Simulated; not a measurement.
`[CH3][Al]([GaH2])[BH]Cl` + HBr → `[CH3][Al]([GaH2])[Br]` + `BCl`  (cleavage of the Al–B bond)

Calculated with an electronic-structure code (gas phase, PBE0-D4/def2-TZVP geometries, no zero-point term in ΔE). CCSD(T)/CBS adds triple-zeta CCSD(T) − MP2 to the extrapolated MP2 energy (def2 sets, frozen cores). This one scheme is used for every species. DFT in def2-TZVPP. B3LYP here is the variant with VWN-RPA as its local correlation; programs differ in this. For Br, Ga outer-core shells are correlated without core-valence functions, which leaves a few kJ/mol of doubt a bond. Scalar relativity is left out up to krypton. Each species was taken in one conformer, which may not be the lowest.

```csv
level,ΔE (kJ/mol)
ωB97M-V,-208.1
B2PLYP,-208.5
PBE-QIDH,-209.0
r2SCAN,-203.4
PBE0,-198.3
B3LYP,-203.3
HF/def2-SVP,-222.9
SCS-MP2/def2-TZVPP,-212.6
```

(1) What does CCSD(T)/CBS give? (Best estimate.)

Largest T1 diagnostic among the species: 0.014.

## Answers

(1) The calculation gave: -204.8 kJ/mol. The listed levels differ from it by -3.3, -3.7, -4.2, 1.4, 6.5, 1.5, -18.1, -7.8 kJ/mol.

Leaving LDA and LC-ωPBE aside and taking each functional with its dispersion term where it has one, the values, not all of them listed here, spread over 27.9 kJ/mol, from BHLYP-D4 to revPBE-D4. In def2-TZVPP, CCSD(T) changes the Hartree–Fock value by +24.7 kJ/mol (the triples alone add +2.6 kJ/mol) and MP2 changes it by +11.8 kJ/mol. At CCSD(T), def2-SVP lies +4.5 kJ/mol from the extrapolated value and def2-TZVPP +2.7 kJ/mol.

CCSD(T)/CBS has its own doubt, a few kJ/mol and more with outer-core shells, so smaller differences from it don't rank the levels.

Wall-clock times of runs on species here (2 to 11 atoms): CCSD(T)/def2-SVP single point (4 runs), 0.25 to 11 s each on 2 to 4 threads, plus one NVIDIA H100 GPU for one of the runs; PBE0-D4/def2-TZVP vibrational analysis (4 runs), 3.1 s to 3.8 min each on 2 to 4 threads, plus one NVIDIA H100 GPU for one of the runs. They ran on AMD EPYC 7R13 or Arm Neoverse V1 (where recorded). Some hosts and some GPUs were shared, and the program was a development build.
